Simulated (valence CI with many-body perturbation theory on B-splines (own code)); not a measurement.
**Energy levels of At LXXXI**

Method: configuration interaction combined with many-body perturbation theory (CI+MBPT): three valence electrons over a frozen Dirac-Fock core [He], a basis of 11 s, 11 p, 9 d, 7 f, 5 g, 2 h, 1 i functions for each j, with the one-electron correlation potential Σ1, the two-electron term Σ2, the three-electron term Σ3, Breit, model QED; selected CI, second order for the rest (own B-spline code, finite nucleus).

The last digits are not significant, and no measured levels were compared; by estimate large intervals hold to a few tenths of a per cent, small ones and those within an open d or f shell to about a per cent.

Levels 1 to 45 of 103, with energies above the lowest level, (2s^2 2p1/2) J=1/2. "Leading %" is the weight of the configuration and term that name the level; weights of strongly mixed levels are sums over their largest components and can fall short. In the jj column 3d3/2^4 stands for four electrons in 3d with j = 3/2. Lifetimes count E1, E2, E3, M1 and M2 decay at the calculated energies, and are blank where another channel may lead or the interval is too uncertain; long ones can be off by a factor of two.

```tsv
No.	Configuration	Term	J	E (Ry)	Leading %	Second component	Lifetime	Leading jj
1	2s2 2p	2P°	1/2	0.0	100			2s^2 2p1/2 (100 %)
2	2s 2p2	4P	1/2	25.7	48	32 % 2s 2p2 2S	26.3 ps	2s 2p1/2^2 (100 %)
3	2s2 2p	2P°	3/2	205.0	99		3.42 ps	2s^2 2p3/2 (99 %)
4	2s 2p2	4P	3/2	223.2	89	8 % 2s 2p2 2D	1.72 ps	2s 2p1/2 2p3/2 (100 %)
5	2s 2p2	2D	5/2	226.4	65	35 % 2s 2p2 4P	74.2 ps	2s 2p1/2 2p3/2 (100 %)
6	2s 2p2	2P	1/2	233.1	68	32 % 2s 2p2 4P	19.2 fs	2s 2p1/2 2p3/2 (100 %)
7	2s 2p2	2D	3/2	233.1	60	39 % 2s 2p2 2P	20.5 fs	2s 2p1/2 2p3/2 (100 %)
8	2p3	2P°	3/2	259.5	49	27 % 2p3 2D°	27.2 fs	2p1/2^2 2p3/2 (99 %)
9	2s 2p2	4P	5/2	429.5	65	35 % 2s 2p2 2D	86.0 fs	2s 2p3/2^2 (100 %)
10	2s 2p2	2S	1/2	439.3	68	20 % 2s 2p2 4P	24.7 fs	2s 2p3/2^2 (100 %)
11	2s 2p2	2P	3/2	439.3	58	32 % 2s 2p2 2D	13.0 fs	2s 2p3/2^2 (100 %)
12	2p3	4S°	3/2	459.9	56	44 % 2p3 2D°	13.3 fs	2p1/2 2p3/2^2 (100 %)
13	2p3	2D°	5/2	461.6	100		13.9 fs	2p1/2 2p3/2^2 (100 %)
14	2p3	2P°	1/2	466.8	100		12.7 fs	2p1/2 2p3/2^2 (100 %)
15	2p3	2P°	3/2	668.7	51	28 % 2p3 2D°	8.91 fs	2p3/2^3 (100 %)
16	2s2 3s	2S	1/2	1088.5	98		1.66 fs	2s^2 3s (98 %)
17	2s2 3p	2P°	1/2	1096.8	97		44.1 fs	2s^2 3p1/2 (97 %)
18	2s 2p 3s	4P°	1/2	1105.7	85	14 % 2s 2p 3s 2P°	1.85 fs	2s 2p1/2 3s (99 %)
19	2s 2p 3s	4P°	3/2	1108.1	58	42 % 2s 2p 3s 2P°	1.67 fs	2s 2p1/2 3s (100 %)
20	2s 2p 3s	2P°	1/2	1111.0	95		2.05 fs	2s 2p1/2 3s (99 %)
21	2s 2p 3p	4D	1/2	1112.7	72	22 % 2s 2p 3p 2P	2.57 fs	2s 2p1/2 3p1/2 (100 %)
22	2s 2p 3p	4D	3/2	1115.0	38	35 % 2s 2p 3p 2D	1.04 fs	2s 2p1/2 3p1/2 (100 %)
23	2s 2p 3p	4P	1/2	1119.4	44	31 % 2s 2p 3p 2S	1.88 fs	2s 2p1/2 3p1/2 (99 %)
24	2p2 3s	4P	1/2	1136.0	45	32 % 2p2 3s 2S	2.09 fs	2p1/2^2 3s (98 %)
25	2p2 3p	2P°	1/2	1142.4	47	37 % 2p2 3p 4D°	649 as	2p1/2^2 3p1/2 (98 %)
26	2s2 3p	2P°	3/2	1157.3	98		35.5 fs	2s^2 3p3/2 (98 %)
27	2s2 3d	2D	3/2	1162.3	98		300 as	2s^2 3d3/2 (98 %)
28	2s 2p 3p	4P	3/2	1174.4	31	26 % 2s 2p 3p 4D	3.42 fs	2s 2p1/2 3p3/2 (100 %)
29	2s 2p 3p	4D	5/2	1176.5	29	28 % 2s2 3d 2D	1.24 fs	2s 2p1/2 3p3/2 (72 %)
30	2s 2p 3p	2D	3/2	1177.4	42	25 % 2s 2p 3p 2P	1.55 fs	2s 2p1/2 3p3/2 (100 %)
31	2s 2p 3p	2P	1/2	1177.7	45	21 % 2s 2p 3p 2S	962 as	2s 2p1/2 3p3/2 (100 %)
32	2s2 3d	2D	5/2	1178.3	71	12 % 2s 2p 3p 4D	480 as	2s^2 3d5/2 (71 %)
33	2s 2p 3d	4F°	3/2	1178.4	68	14 % 2s 2p 3d 2D°	1.15 fs	2s 2p1/2 3d3/2 (100 %)
34	2s 2p 3d	4F°	5/2	1181.0	38	36 % 2s 2p 3d 2F°	1.92 fs	2s 2p1/2 3d3/2 (100 %)
35	2s 2p 3d	2P°	3/2	1182.5	30	24 % 2s 2p 3d 2D°	257 as	2s 2p1/2 3d3/2 (100 %)
36	2s 2p 3d	4D°	1/2	1182.8	52	42 % 2s 2p 3d 2P°	248 as	2s 2p1/2 3d3/2 (100 %)
37	2s 2p 3d	4P°	5/2	1194.6	32	30 % 2s 2p 3d 4D°	350 as	2s 2p1/2 3d5/2 (100 %)
38	2s 2p 3d	2F°	7/2	1197.1	42	35 % 2s 2p 3d 4F°	356 as	2s 2p1/2 3d5/2 (100 %)
39	2s 2p 3d	2F°	5/2	1198.1	44	27 % 2s 2p 3d 2D°	355 as	2s 2p1/2 3d5/2 (100 %)
40	2s 2p 3d	2P°	3/2	1198.1	38	29 % 2s 2p 3d 2D°	367 as	2s 2p1/2 3d5/2 (95 %)
41	2p2 3p	2P°	3/2	1204.4	34	18 % 2p2 3p 4D°	1.28 fs	2p1/2^2 3p3/2 (94 %)
42	2p2 3d	2D	3/2	1208.0	43	31 % 2p2 3d 4F	1.86 fs	2p1/2^2 3d3/2 (98 %)
43	2p2 3d	2D	5/2	1224.4	37	18 % 2p2 3d 4D	359 as	2p1/2^2 3d5/2 (98 %)
44	2s 2p 3s	4P°	5/2	1311.4	100		2.49 fs	2s 2p3/2 3s (100 %)
45	2s 2p 3s	2P°	3/2	1313.9	75	25 % 2s 2p 3s 4P°	1.45 fs	2s 2p3/2 3s (100 %)
```

The ionisation energy to 2s2 1S_0 of the next ion comes out as 26077 eV (NIST: 26090 ± 150 eV (theoretical)). All 103 levels together are meant to be complete up to 1435.3 Ry.

The run behind this needed 84 s of wall time on one thread of AMD EPYC 9R45 (Zen 5). The host was shared, so the time is rough.
